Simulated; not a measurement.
**Two structures, one formula**

The two ends of one reaction step of CH9ClSi2, singlet (PBE0-D4/def2-TZVP).

A:

| atom | x (Å) | y (Å) | z (Å) |
| --- | --- | --- | --- |
| Si1 | -1.0498 | -0.3231 | -0.3427 |
| Si2 | 0.6198 | -1.5184 | 0.7868 |
| H3 | -1.8957 | -1.3246 | -1.0522 |
| H4 | -1.9045 | 0.3579 | 0.6684 |
| C5 | -0.3327 | 0.9104 | -1.5571 |
| H6 | 1.1718 | 1.2465 | 1.8831 |
| Cl7 | 0.9109 | 2.5050 | 1.8743 |
| H8 | 1.4809 | -0.6129 | 1.6110 |
| H9 | 0.0387 | -2.5241 | 1.7157 |
| H10 | 1.5280 | -2.2125 | -0.1664 |
| H11 | 0.2659 | 1.6607 | -1.0370 |
| H12 | -1.1341 | 1.4253 | -2.0917 |
| H13 | 0.3008 | 0.4096 | -2.2922 |

B:

| atom | x (Å) | y (Å) | z (Å) |
| --- | --- | --- | --- |
| Si1 | -1.3785 | 1.0317 | -0.0069 |
| Si2 | 1.3358 | -1.8094 | 1.0494 |
| H3 | -1.4081 | -0.3436 | 0.5503 |
| H4 | -2.7643 | 1.4645 | -0.3112 |
| C5 | -0.2846 | 1.1406 | -1.5023 |
| H6 | 1.5284 | -0.3501 | 1.2440 |
| Cl7 | -0.6621 | 2.2729 | 1.4744 |
| H8 | 2.6164 | -2.5166 | 1.3052 |
| H9 | 0.2960 | -2.3058 | 1.9841 |
| H10 | 0.9072 | -2.0643 | -0.3502 |
| H11 | -0.2700 | 2.1587 | -1.8965 |
| H12 | -0.6544 | 0.4719 | -2.2847 |
| H13 | 0.7381 | 0.8494 | -1.2556 |

Program: an electronic-structure code. Basis: def2-TZVPP. Cores are frozen in the correlated methods. B3LYP uses VWN-RPA correlation.

(1) Which structure is lower at CCSD(T), and by how much? (An estimate is asked for; the value comes from the calculation.)

The T1 diagnostic stays at or below 0.011.

## Answers

(1) Computed: B, by 97.4 kJ/mol (electronic energy, against the other). By their contacts, A is a complex of CH₈Si₂ ([CH3][SiH2][SiH3]) + HCl and B is a complex of CH₅ClSi ([CH3][SiH2][Cl]) + SiH₄.

All methods give the same order:

```csv
method,E(B) − E(A) (kJ/mol)
SPW92,-77.6
PBE-D4,-81.4
BLYP-D4,-93.0
r2SCAN-D4,-96.6
B97M-V,-95.3
PBE0-D4,-88.6
B3LYP-D4,-97.9
r2SCAN0-D4,-99.7
BHLYP-D4,-106.7
CAM-B3LYP-D4,-101.9
wB97X-V,-100.2
wB97M-V,-105.4
B2PLYP,-102.7
PBE-QIDH,-98.9
RPA on PBE,-97.6
HF,-122.6
MP2,-106.3
CCSD,-100.2
CCSD(T),-97.4
```

Labels in which every atom is bracketed show which atoms are joined, not bond orders.

For scale, one of the runs: CCSD(T)/def2-TZVPP, 283 basis functions, launched by `dft run in.yaml --threads 8 --pin off --events-out ev --progress --plain --max-ram 19148MiB`. Time: 52 s of wall clock on 8 CPU threads of an Intel Xeon Platinum 8259CL; the host was shared. Peak host memory: 7.6 GiB.
